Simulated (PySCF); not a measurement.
# Ionisation energy along the 14-electron series

Calculated with PySCF 2.14 and a two-component X2C-1e Hamiltonian (Gaussian nucleus, no Breit or QED terms), each ion in its own even-tempered basis scaled to its charge; GMP2 freezes 1s2 and drops the highest virtual spinors. Values in eV. NIST values: (m) measured, (s) semi-empirical, (t) theoretical.

| ion | configuration | GHF (spin-free) | GMP2 (spin-free) | GHF (screened spin-orbit) | GMP2 (screened spin-orbit) | NIST |
| --- | --- | --- | --- | --- | --- | --- |
| Cf⁸⁴⁺ | [Ne] 3s2 3p2 | 12410.2 | 12411.2 | 13467.8 | 13469.6 | 13450 ± 200 (t) |
| Fm⁸⁶⁺ | [Ne] 3s2 3p2 | 13022.2 | 13023.3 | 14205.1 | 14206.9 | 14180 ± 240 (t) |

Q: Fill in the row of Es⁸⁵⁺.

A: configuration: [Ne] 3s2 3p2; GHF (spin-free): 12714.0; GMP2 (spin-free): 12715.0; GHF (screened spin-orbit): 13832.6; GMP2 (screened spin-orbit): 13834.4; NIST: 13810 ± 220 (t).
